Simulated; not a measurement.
All-electron atom: Fr50+ in [Kr] 4d1. Calculated with a radial shooting solver on a logarithmic mesh with Libxc functionals: Dirac Kohn-Sham, PBE, spin-unpolarised, spherical densities, point nucleus; open shells are shared between the two j in proportion to 2j + 1.

Radial electron density D(r) = 4 pi r^2 rho(r):

| r (bohr) | D(r) (e/bohr) |
|---|---|
| 0.001329 | 25.38 |
| 0.00169 | 34.52 |
| 0.002148 | 46.14 |
| 0.002731 | 60.35 |
| 0.003472 | 76.82 |
| 0.004378 | 93.88 |
| 0.005566 | 110.8 |
| 0.007075 | 124.2 |
| 0.008995 | 131.0 |
| 0.01143 | 129.8 |
| 0.01442 | 122.9 |
| 0.01833 | 116.5 |
| 0.0233 | 119.9 |
| 0.02963 | 137.1 |
| 0.03766 | 158.2 |
| 0.0475 | 163.6 |
| 0.06038 | 145.2 |
| 0.07676 | 124.9 |
| 0.09758 | 132.1 |
| 0.124 | 149.2 |
| 0.1577 | 126.6 |
| 0.1989 | 75.84 |
| 0.2528 | 48.79 |
| 0.3214 | 43.67 |
| 0.4086 | 25.30 |
| 0.5194 | 6.531 |
| 0.655 | 0.7015 |
| 0.8327 | 0.02206 |
| 1.059 | 0.0001658 |

D(r) has 3 maxima, at r = 0.00974, 0.0446, 0.126 bohr, and minima at 0.0195, 0.0818 bohr, inside which lie 2.05, 10.92 electrons.

The run behind this took 0.15 s of wall time on one thread (processor not recorded).
